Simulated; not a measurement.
Md2+, configuration [Rn] 5f13.

All-electron calculation, scalar-relativistic Kohn-Sham, SOGGA, spin-polarised, spherical densities, point nucleus; open shells are filled with parallel spins first (spin-orbit coupling, left out, can overturn this in heavy ions). Program: a radial shooting solver on a logarithmic mesh with Libxc functionals.

Energy parts (eV):
total: -969929.22
kinetic: 1199372.37
electron-nucleus: -2508883.62
Hartree: 354609.30
exchange-correlation: -15027.28

Orbitals (lengths in bohr, moments of r in powers of bohr; <r^-3> diverges for s and p1/2):
1s down: occ. 1; eigenvalue (eV) -146661.1
1s up: occ. 1; eigenvalue (eV) -146661.1
2s up: occ. 1; eigenvalue (eV) -28466.28
2s down: occ. 1; eigenvalue (eV) -28466.27
2p up: occ. 3; eigenvalue (eV) -22706.10; <r^-3> 71550
2p down: occ. 3; eigenvalue (eV) -22706.09; <r^-3> 71550
3s up: occ. 1; eigenvalue (eV) -7402.285
3s down: occ. 1; eigenvalue (eV) -7402.139
3p up: occ. 3; eigenvalue (eV) -5839.180; <r^-3> 18020
3p down: occ. 3; eigenvalue (eV) -5839.024; <r^-3> 18020
3d up: occ. 5; eigenvalue (eV) -4689.990; <r^-3> 1816
3d down: occ. 5; eigenvalue (eV) -4689.865; <r^-3> 1816
4s up: occ. 1; eigenvalue (eV) -1992.807
4s down: occ. 1; eigenvalue (eV) -1992.708
4p up: occ. 3; eigenvalue (eV) -1485.180; <r^-3> 4976
4p down: occ. 3; eigenvalue (eV) -1485.095; <r^-3> 4976
4d up: occ. 5; eigenvalue (eV) -1047.360; <r^-3> 465.4
4d down: occ. 5; eigenvalue (eV) -1047.265; <r^-3> 465.3
4f up: occ. 7; eigenvalue (eV) -607.3024; <r^-3> 107.6
4f down: occ. 7; eigenvalue (eV) -607.1582; <r^-3> 107.6
5s up: occ. 1; eigenvalue (eV) -470.2540
5s down: occ. 1; eigenvalue (eV) -469.8237
5p up: occ. 3; eigenvalue (eV) -307.1128; <r^-3> 1297
5p down: occ. 3; eigenvalue (eV) -306.5741; <r^-3> 1298
5d up: occ. 5; eigenvalue (eV) -156.5395; <r^-3> 102.0
5d down: occ. 5; eigenvalue (eV) -155.9294; <r^-3> 102.1
6s up: occ. 1; eigenvalue (eV) -77.2896
6s down: occ. 1; eigenvalue (eV) -76.7748
6p up: occ. 3; eigenvalue (eV) -40.3464; <r^-3> 188.2
6p down: occ. 3; eigenvalue (eV) -39.9927; <r^-3> 186.6
5f up: occ. 7; eigenvalue (eV) -20.5174; <r^-3> 12.30
5f down: occ. 6; eigenvalue (eV) -19.9469; <r^-3> 12.24

The highest occupied level is 5f down at -19.947 eV. Spin moment in Bohr magnetons: 1.

Cost: the calculation behind this took 0.5 s on one thread (processor not recorded).
